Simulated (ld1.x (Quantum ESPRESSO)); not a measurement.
## Logarithmic derivatives: Er, TM

```json
{
  "Element": "erbium (Er)",
  "Generator": "ld1.x (Quantum ESPRESSO) 7.5",
  "Type": "norm-conserving Troullier–Martins (Kleinman–Bylander form)",
  "Functional": "BP86",
  "Relativity": "scalar-relativistic",
  "Frozen core": "[Kr] 4d10",
  "Valence charge": "22",
  "Reference configuration": "4f12 5s2 5p6 5d0 6s2 6p0",
  "Partial waves": "5s (bound): rc 2.15 bohr; 5p (bound): rc 1.40 bohr; 4f (bound): rc 0.95 bohr; 5d (bound, empty): rc 2.55 bohr",
  "Local potential": "the d channel",
  "Core correction": "a·sin(br)/r model core, default radius (core density twice the valence density)"
}
```

Occupied shells without a wave of their own: 6s. They enter only through the test configuration that unscreens the potential, and ld1.x also counts them in the model core charge.

The phase is arctan(r·u′/u) with u = r·R(r), unwrapped; energies in Ry, scanned from -6 to 5 Ry. A pole is an energy at which the radial function vanishes at the test radius. The pseudo phase is shifted by a multiple of π to meet the all-electron one at the reference energy, and phase errors are pseudo minus all-electron; the curves can meet again beyond the range given. Levels narrower than the energy grid can be missing from the lists of poles.

**Question.** For each channel, where are the poles, and over which energies does the pseudopotential scatter like the atom?

**Answer.**

```csv
channel,radius (bohr),reference energy (Ry),"poles, all-electron","poles, pseudo",unbroken range about the reference energy with phases within 0.05 rad,phase error 1 Ry above the reference energy (rad)
s,2.75,-3.82,"-3.76, 2.94","-3.76, 3.39",below -0.6,+0.002
p,2.75,-1.95,"-1.75, 4.49","-1.76, 2.29",below 0.1,-0.006
d,2.75,-0.08,0.93,0.93,below 3.3,-0.000
f,2.75,-0.24,"-0.20, 4.07","-0.20, 4.46",below 1.3,+0.011
```

ld1.x takes every shell without a wave as core, so the model core holds the 6s electrons as well and exchange and correlation see them twice. This cancels in the reference configuration, but the file is broken for other ones, and its errors say nothing about a proper core correction.

Phases in the s channel:

```
E (Ry)  all-electron  pseudo
 -6.00         1.404   1.405
 -5.48         1.393   1.393
 -4.96         1.377   1.377
 -4.44         1.347   1.347
 -3.92         0.948   0.950
 -3.40        -1.741  -1.740
 -2.88        -1.788  -1.787
 -2.36        -1.827  -1.824
 -1.84        -1.877  -1.871
 -1.32        -1.953  -1.940
 -0.80        -2.094  -2.062
 -0.28        -2.439  -2.333
  0.24        -3.391  -3.080
  0.76        -4.186  -4.012
  1.28        -4.461  -4.379
  1.80        -4.583  -4.532
  2.32        -4.654  -4.615
  2.84        -4.704  -4.670
  3.36        -4.744  -4.710
  3.88        -4.780  -4.745
  4.40        -4.817  -4.779
  4.92        -4.862  -4.815
```

Timing: the run behind this took 2.9 s of wall time on one thread (processor not recorded).
